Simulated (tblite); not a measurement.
Compound: C6H5FNO (doublet state).
Atom-mapped SMILES: `[CH3:1][C:2](=[O:3])[C@:4]1([F:5])[CH:6]=[C:7]1[CH:8]=[N:9]` (hydrogens: H10, H11, H12 on C1; H13 on C6; H14 on C8)
Bond orders are those of one Lewis drawing.

Computed with GFN2-xTB (tblite), gas phase: L-BFGS steps from a force-field or distance-geometry start until the largest atomic force falls under 0.01 eV/Å.

The end geometry, which sets the zero of energy:
```
atom  x, y, z in Å
C1     -2.2861   -0.3836    0.2738
C2     -1.0754    0.0370   -0.5009
O3     -0.9822    0.0127   -1.7046
C4      0.0809    0.4980    0.3240
F5     -0.1778    0.5721    1.6771
C6      1.1184    1.4397   -0.2211
C7      1.4902    0.1933   -0.0983
C8      2.4705   -0.8599   -0.2088
N9      2.4538   -1.9797    0.2873
H10    -3.0716   -0.6979   -0.4069
H11    -2.6315    0.4432    0.8921
H12    -2.0165   -1.2009    0.9410
H13     1.3046    2.4605   -0.4456
H14     3.3221   -0.5349   -0.8313
```

Question: These geometries come from the run, each turned onto the end geometry. Order them by energy, lowest first.
A.
```
atom  x, y, z in Å
C1     -2.0182   -0.6168    0.2473
C2     -1.1082    0.3151   -0.4713
O3     -1.2380    0.6689   -1.6208
C4      0.0689    0.7669    0.3323
F5     -0.0984    0.9737    1.6856
C6      1.1608    1.5119   -0.3374
C7      1.4078    0.2601   -0.1015
C8      2.1842   -0.9667   -0.1044
N9      1.7651   -2.0548    0.3578
H10    -2.7225   -1.0411   -0.4549
H11    -2.5583   -0.0493    1.0037
H12    -1.4556   -1.4144    0.7301
H13     1.4310    2.4776   -0.7163
H14     3.1807   -0.8316   -0.5724
```
B.
```
atom  x, y, z in Å
C1     -2.1270   -0.5373    0.2728
C2     -1.1156    0.2170   -0.5367
O3     -1.1474    0.3824   -1.7312
C4      0.0530    0.6923    0.2749
F5     -0.2362    0.8614    1.6164
C6      1.1801    1.5109   -0.2862
C7      1.4382    0.2426   -0.0872
C8      2.2832   -0.9281   -0.1229
N9      2.0303   -2.0529    0.2952
H10    -2.9378   -0.9117   -0.3475
H11    -2.5096    0.1171    1.0544
H12    -1.6171   -1.3672    0.7646
H13     1.4502    2.4934   -0.5846
H14     3.2551   -0.7202   -0.6042
```
C.
```
atom  x, y, z in Å
C1     -2.0019   -0.6105    0.2521
C2     -1.0734    0.3160   -0.4826
O3     -1.2535    0.6706   -1.6277
C4      0.0928    0.7710    0.3168
F5     -0.0840    0.9802    1.6923
C6      1.1253    1.5174   -0.3294
C7      1.3774    0.2678   -0.0932
C8      2.2128   -0.8882   -0.1341
N9      1.7163   -2.1504    0.4041
H10    -2.7217   -1.0446   -0.4540
H11    -2.5662   -0.0447    1.0063
H12    -1.4557   -1.4220    0.7287
H13     1.4213    2.4566   -0.7121
H14     3.2100   -0.8195   -0.5894
```
D.
```
atom  x, y, z in Å
C1     -2.0348   -0.6199    0.2476
C2     -1.1168    0.3199   -0.4614
O3     -1.2250    0.6617   -1.6133
C4      0.0772    0.7661    0.3241
F5     -0.1212    0.9641    1.6756
C6      1.1869    1.5228   -0.3455
C7      1.4148    0.2611   -0.1022
C8      2.1708   -0.9641   -0.1019
N9      1.7964   -2.0432    0.3416
H10    -2.7390   -1.0467   -0.4604
H11    -2.5603   -0.0565    1.0149
H12    -1.4554   -1.4039    0.7339
H13     1.4441    2.4832   -0.7159
H14     3.1617   -0.8447   -0.5593
```
E.
```
atom  x, y, z in Å
C1     -2.2699   -0.4090    0.2846
C2     -1.0793    0.0460   -0.5018
O3     -1.0028    0.0268   -1.7073
C4      0.0793    0.5317    0.3067
F5     -0.1742    0.6555    1.6578
C6      1.1208    1.4532   -0.2679
C7      1.4890    0.2109   -0.0987
C8      2.4528   -0.8609   -0.1770
N9      2.3612   -2.0043    0.2528
H10    -3.1000   -0.6019   -0.3883
H11    -2.5402    0.3405    1.0242
H12    -2.0102   -1.3198    0.8223
H13     1.3045    2.4654   -0.5304
H14     3.3687   -0.5344   -0.6994
```

Answer: E (0.004 eV), B (0.037 eV), D (0.093 eV), A (0.166 eV), C (1.553 eV).

In the order of the answer:

| step | E above end (eV) | largest force (eV/Å) | rms force component (eV/Å) | rms distance from end (Å) | rms bond change (Å) | bond most changed (Å) |
| --- | --- | --- | --- | --- | --- | --- |
| 58 | 0.004 | 0.03 | 0.014 | 0.095 | 0.001 | C1–H11 -0.002 |
| 34 | 0.037 | 0.13 | 0.047 | 0.292 | 0.002 | C2–C4 +0.007 |
| 7 | 0.093 | 0.33 | 0.079 | 0.439 | 0.004 | C4–C7 -0.010 |
| 3 | 0.166 | 2.12 | 0.519 | 0.443 | 0.011 | C8=N9 +0.029 |
| 0 | 1.553 | 8.38 | 1.960 | 0.448 | 0.069 | C8=N9 +0.234 |

The cost below is that of the whole relaxation. On Arm Neoverse V1, one thread, no GPU, shared host with 32 logical CPUs at a one-minute load of 17, this took 0.6 s of wall time.
